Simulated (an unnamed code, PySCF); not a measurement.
This PySCF input computes a CCSD(T)/cc-pVDZ energy:

```python
from pyscf import gto, scf, mp, cc as ccmod

mol = gto.M(
    atom='''
    N     0.12844904    1.02940642   -0.63494246
    H    -0.20449131    0.91429197   -1.58578061
    H    -0.39642999    1.78628645   -0.21088064
    H     1.10152442    1.31131656   -0.67789342
    F    -0.15013623   -1.20321022    0.74214542
    H    -0.04852034   -0.38884796    0.23984315
    ''',
    basis='cc-pvdz',
    charge=0,
    spin=0,
    verbose=4,
)

mf = scf.RHF(mol)
mf.conv_tol = 1e-10
mf.max_cycle = 100
mf.kernel()
mp2 = mp.MP2(mf, frozen=2).run()
cc = ccmod.CCSD(mf, frozen=2)
cc.max_cycle = 100
cc.kernel()
et = cc.ccsd_t()
print(f'E(CCSD(T)) = {cc.e_tot + et:.9f}')
```

Write an input for the same energy in the unnamed code and say what it gives.


Unnamed-code input:
```yaml
crystal:
  periodic: [false, false, false]
  atoms:
    - {symbol: N, position_ang: [0.12844904, 1.02940642, -0.63494246]}
    - {symbol: H, position_ang: [-0.20449131, 0.91429197, -1.58578061]}
    - {symbol: H, position_ang: [-0.39642999, 1.78628645, -0.21088064]}
    - {symbol: H, position_ang: [1.10152442, 1.31131656, -0.67789342]}
    - {symbol: F, position_ang: [-0.15013623, -1.20321022, 0.74214542]}
    - {symbol: H, position_ang: [-0.04852034, -0.38884796, 0.23984315]}
basis:
  gaussian:
    orbitals: cc-pVDZ
magnetization: {spin_polarized: false}
correlation: {method: ccsd_t, electrons: outside_noble_gas}
```
It gives -156.65172 Eh, and PySCF -156.65172 Eh, a difference of 0.00 mEh.
